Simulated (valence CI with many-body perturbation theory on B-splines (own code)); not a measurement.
**Bk⁶⁵⁺: calculated level list**

Method: valence CI with perturbative core correlation (CI+MBPT): four valence electrons over a frozen Dirac-Fock core [Ar] 3d10, radial functions for each j: 11 s, 11 p, 10 d, 8 f, 5 g, 2 h, with the one-electron correlation potential Σ1, the two-electron term Σ2, the three-electron term Σ3, Breit, model QED; selected CI, second order for the rest, scaled by the run's own slope (own B-spline code, finite nucleus).

No measured spectrum was set against this ion. As an estimate, large intervals hold to a few tenths of a per cent, small ones and those within an open d or f shell to about a per cent. Among the levels kept, up to 570 cm⁻¹ of a level comes from second order outside the variational space, and about a tenth of that is noise between levels of different J, which matters for small intervals.

Levels 91 to 135 of 178, with energies above the lowest level, (4s^2 4p1/2^2) J=0. "Leading %" is the weight of the configuration and term that name the level; weights of strongly mixed levels are sums over their largest components and can fall short. In the jj column 3d3/2^4 stands for four electrons in 3d with j = 3/2.

| No. | Configuration | Term | J | E (Ry) | Leading % | Second component | g | Leading jj |
| --- | --- | --- | --- | --- | --- | --- | --- | --- |
| 91 | 4s.4p.4d2 | 5G° | 3 | 107.73 | 25 | 21 % 4s.4p.4d2 3F° | 0.984 | 4s 4p1/2 4d3/2^2 (96 %) |
| 92 | 4s.4p.4d2 | 3P° | 0 | 108.77 | 47 | 45 % 4s.4p.4d2 5D° |  | 4s 4p1/2 4d3/2^2 (93 %) |
| 93 | 4s.4p.4d2 | 3D° | 1 | 109.37 | 27 | 18 % 4s.4p.4d2 5F° | 0.939 | 4s 4p1/2 4d3/2^2 (98 %) |
| 94 | 4p3.4d | 3F° | 4 | 109.42 | 48 | 22 % 4p3.4d 5D° | 1.237 | 4p1/2^2 4p3/2 4d5/2 (93 %) |
| 95 | 4s.4p.4d2 | 3D° | 1 | 109.46 | 29 | 20 % 4s.4p.4d2 5F° | 0.930 | 4s 4p1/2 4d3/2^2 (95 %) |
| 96 | 4s.4p.4d2 | 5F° | 2 | 109.74 | 15 | 13 % 4s.4p.4d2 3P° | 1.159 | 4s 4p1/2 4d3/2^2 (78 %) |
| 97 | 4p3.4d | 3P° | 2 | 109.99 | 18 | 14 % 4p3.4d 1D° | 1.202 | 4p1/2^2 4p3/2 4d5/2 (76 %) |
| 98 | 4s2.4d2 | 3F | 4 | 110.22 | 62 | 26 % 4s2.4d2 1G | 1.166 | 4s^2 4d5/2^2 (87 %) |
| 99 | 4s2.4d2 | 1D | 2 | 110.38 | 46 | 41 % 4s2.4d2 3P | 1.183 | 4s^2 4d5/2^2 (93 %) |
| 100 | 4p3.4d | 3D° | 3 | 110.91 | 40 | 15 % 4p3.4d 1F° | 1.200 | 4p1/2^2 4p3/2 4d5/2 (89 %) |
| 101 | 4s2.4d2 | 1S | 0 | 111.26 | 64 | 33 % 4s2.4d2 3P |  | 4s^2 4d5/2^2 (96 %) |
| 102 | 4p3.4d | 3D° | 1 | 111.36 | 30 | 26 % 4p3.4d 3P° | 1.068 | 4p1/2^2 4p3/2 4d5/2 (90 %) |
| 103 | 4s.4p.4d2 | 5G° | 3 | 113.12 | 27 | 16 % 4s.4p.4d2 5F° | 1.096 | 4s 4p1/2 4d3/2 4d5/2 (83 %) |
| 104 | 4s.4p.4d2 | 5G° | 4 | 113.29 | 25 | 20 % 4s.4p.4d2 3G° | 1.070 | 4s 4p1/2 4d3/2 4d5/2 (80 %) |
| 105 | 4s.4p.4d2 | 5D° | 2 | 113.35 | 25 | 23 % 4s.4p.4d2 3D° | 1.197 | 4s 4p1/2 4d3/2 4d5/2 (90 %) |
| 106 | 4s.4p.4d2 | 5P° | 1 | 113.56 | 37 | 34 % 4s.4p.4d2 5D° | 1.794 | 4s 4p1/2 4d3/2 4d5/2 (97 %) |
| 107 | 4s.4p.4d2 | 3H° | 5 | 114.02 | 24 | 17 % 4s.4p.4d2 1H° | 1.102 | 4s 4p1/2 4d3/2 4d5/2 (75 %) |
| 108 | 4s.4p.4d2 | 3H° | 4 | 114.35 | 30 | 13 % 4s.4p.4d2 3G° | 0.970 | 4s 4p1/2 4d3/2 4d5/2 (84 %) |
| 109 | 4s.4p.4d2 | 3G° | 3 | 114.60 | 33 | 11 % 4s.4p.4d2 3F° | 1.016 | 4s 4p1/2 4d3/2 4d5/2 (82 %) |
| 110 | 4s.4p2.4f | 5G° | 2 | 114.66 | 20 | 17 % 4s.4p2.4f 5F° | 0.960 | 4s 4p1/2 4p3/2 4f5/2 (58 %) |
| 111 | 4s.4p2.4f | 5G° | 3 | 114.76 | 32 | 15 % 4s.4p2.4f 3D° | 1.031 | 4s 4p1/2 4p3/2 4f5/2 (75 %) |
| 112 | 4s.4p2.4f | 5F° | 1 | 114.85 | 60 | 12 % 4s.4p2.4f 3D° | 0.383 | 4s 4p1/2 4p3/2 4f5/2 (84 %) |
| 113 | 4s.4p2.4f | 5G° | 4 | 115.08 | 21 | 15 % 4s.4p2.4f 3F° | 1.173 | 4s 4p1/2 4p3/2 4f5/2 (54 %) |
| 114 | 4s.4p2.4f | 5F° | 2 | 115.09 | 14 | 9 % 4s.4p.4d2 3F° | 0.954 | 4s 4p1/2 4d3/2 4d5/2 (60 %) |
| 115 | 4s.4p.4d2 | 3D° | 1 | 115.25 | 32 | 14 % 4s.4p2.4f 5F° | 0.814 | 4s 4p1/2 4d3/2 4d5/2 (76 %) |
| 116 | 4s.4p2.4f | 3F° | 3 | 115.31 | 12 | 8 % 4s.4p2.4f 3G° | 1.151 | 4s 4p1/2 4d3/2 4d5/2 (59 %) |
| 117 | 4s.4p2.4f | 3G° | 4 | 115.36 | 31 | 20 % 4s.4p2.4f 5G° | 1.100 | 4s 4p1/2 4p3/2 4f5/2 (77 %) |
| 118 | 4s.4p.4d2 | 3P° | 0 | 115.40 | 48 | 24 % 4s.4p.4d2 1S° |  | 4s 4p1/2 4d3/2 4d5/2 (95 %) |
| 119 | 4s.4p.4d2 | 5D° | 2 | 115.66 | 13 | 12 % 4s.4p2.4f 3F° | 1.181 | 4s 4p1/2 4d3/2 4d5/2 (66 %) |
| 120 | 4s.4p.4d2 | 3G° | 3 | 116.07 | 14 | 9 % 4s.4p.4d2 1F° | 1.061 | 4s 4p1/2 4d3/2 4d5/2 (68 %) |
| 121 | 4s.4p2.4f | 3F° | 2 | 116.22 | 12 | 12 % 4s.4p.4d2 5S° | 1.318 | 4s 4p1/2 4d3/2 4d5/2 (58 %) |
| 122 | 4s.4p2.4f | 5G° | 5 | 116.30 | 39 | 25 % 4s.4p2.4f 3H° | 1.154 | 4s 4p1/2 4p3/2 4f5/2 (54 %) |
| 123 | 4s.4p2.4f | 3F° | 3 | 116.31 | 18 | 14 % 4s.4p2.4f 5D° | 1.139 | 4s 4p1/2 4p3/2 4f5/2 (60 %) |
| 124 | 4s.4p2.4f | 5D° | 4 | 116.36 | 31 | 11 % 4s.4p2.4f 3G° | 1.234 | 4s 4p1/2 4p3/2 4f7/2 (52 %) |
| 125 | 4s.4p2.4f | 5D° | 1 | 116.38 | 29 | 27 % 4s.4p2.4f 3D° | 1.099 | 4s 4p1/2 4p3/2 4f5/2 (86 %) |
| 126 | 4s.4p2.4f | 3P° | 0 | 116.50 | 61 | 37 % 4s.4p2.4f 5D° |  | 4s 4p1/2 4p3/2 4f5/2 (98 %) |
| 127 | 4s.4p2.4f | 3D° | 2 | 116.63 | 20 | 10 % 4s.4p.4d2 3F° | 1.095 | 4s 4p1/2 4d3/2 4d5/2 (50 %) |
| 128 | 4s.4p2.4f | 5F° | 5 | 116.66 | 50 | 24 % 4s.4p2.4f 3G° | 1.288 | 4s 4p1/2 4p3/2 4f7/2 (86 %) |
| 129 | 4s.4p2.4f | 3G° | 3 | 116.69 | 48 | 15 % 4s.4p2.4f 5F° | 0.971 | 4s 4p1/2 4p3/2 4f5/2 (59 %) |
| 130 | 4s.4p.4d2 | 1P° | 1 | 116.98 | 13 | 12 % 4s.4p.4d2 3D° | 1.139 | 4s 4p1/2 4d3/2 4d5/2 (78 %) |
| 131 | 4s.4p2.4f | 3D° | 3 | 117.02 | 44 | 20 % 4s.4p2.4f 3G° | 1.136 | 4s 4p1/2 4p3/2 4f7/2 (62 %) |
| 132 | 4s.4p2.4f | 3H° | 4 | 117.16 | 17 | 12 % 4s.4p2.4f 3G° | 1.129 | 4s 4p1/2 4p3/2 4f5/2 (38 %) |
| 133 | 4s.4p2.4f | 1D° | 2 | 117.18 | 25 | 18 % 4s.4p2.4f 5G° | 0.885 | 4s 4p1/2 4p3/2 4f5/2 (69 %) |
| 134 | 4p4 | 3P | 1 | 117.26 | 94 |  | 1.466 | 4p1/2 4p3/2^3 (94 %) |
| 135 | 4p4 | 1D | 2 | 117.32 | 60 | 28 % 4p4 3P | 1.148 | 4p1/2 4p3/2^3 (88 %) |

Where two levels of one J and parity lie close, their mixing, g and order are uncertain.

The run behind this took 2.8 min on one thread of Arm Neoverse V1. The host was shared with other jobs, which can slow a run.
